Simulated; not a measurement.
Start from `OC(=S)[TeH]` and change one atom or group to get `NC(O)=S`.

PBE0-D4/def2-TZVP geometries, multiplicity 1. Each molecule was computed in one conformer, which needn't be the lowest.

Elements past krypton have def2 core potentials.  Spin–orbit coupling is left out; it splits and shifts lone-pair levels of the heavy atoms by tenths of an eV.

```csv
property,`OC(=S)[TeH]`
"ideal-gas entropy at 298 K and 1 bar (rigid rotor, harmonic PBE0-D4/def2-TZVP) / J/(mol·K)",335
LUMO energy (ωB97M-V/def2-TZVPP) / eV,0.04
HOMO energy (ωB97M-V/def2-TZVPP) / eV,-8.76
HOMO energy (PBE0/def2-TZVPP) / eV,-6.69
HOMO–LUMO gap (ωB97M-V/def2-TZVPP) / eV,8.79
LUMO energy (PBE0/def2-TZVPP) / eV,-1.79
```

**Question.** What does the change do to each property? (Best estimate.)

**Answer.** The program gave:
```json
{"property": "ideal-gas entropy at 298 K and 1 bar (rigid rotor, harmonic PBE0-D4/def2-TZVP) / J/(mol·K)", "`NC(O)=S`": "288", "shift": "-47"}
{"property": "LUMO energy (ωB97M-V/def2-TZVPP) / eV", "`NC(O)=S`": "1.90", "shift": "1.86"}
{"property": "HOMO energy (ωB97M-V/def2-TZVPP) / eV", "`NC(O)=S`": "-8.71", "shift": "0.05"}
{"property": "HOMO energy (PBE0/def2-TZVPP) / eV", "`NC(O)=S`": "-6.51", "shift": "0.18"}
{"property": "HOMO–LUMO gap (ωB97M-V/def2-TZVPP) / eV", "`NC(O)=S`": "10.61", "shift": "1.82"}
{"property": "LUMO energy (PBE0/def2-TZVPP) / eV", "`NC(O)=S`": "-0.31", "shift": "1.48"}
```

With PBE0 the HOMO rises by 0.18 eV and the LUMO rises by 1.48 eV, so the gap widens by about 1.30 eV. PBE moves the HOMO by 0.28 eV and ωB97M-V by 0.05 eV. The zero-point energy changes by 56.9 kJ/mol with +3 modes. Modes under 60 cm⁻¹, often nearly free rotors, make the harmonic entropy too high.

Positive LUMOs are unbound, so they and the gaps depend on the basis.

Wall times of runs on species here (6 to 7 atoms): PBE0-D4/def2-TZVPP single point (2 runs), 2.6 to 3.6 s each; B97M-V/def2-TZVPP single point (2 runs), 7.5 to 9.5 s each; wB97M-V/def2-TZVPP single point (2 runs), 9 to 14 s each; PBE0-D4/def2-TZVP relaxation (2 runs), 23 to 81 s each; PBE0-D4/def2-TZVP vibrational analysis (2 runs), 78 s to 1.9 min each. They ran on 2 threads of Arm Neoverse V1. The hosts were shared, so the times are rough. The program was a development build.
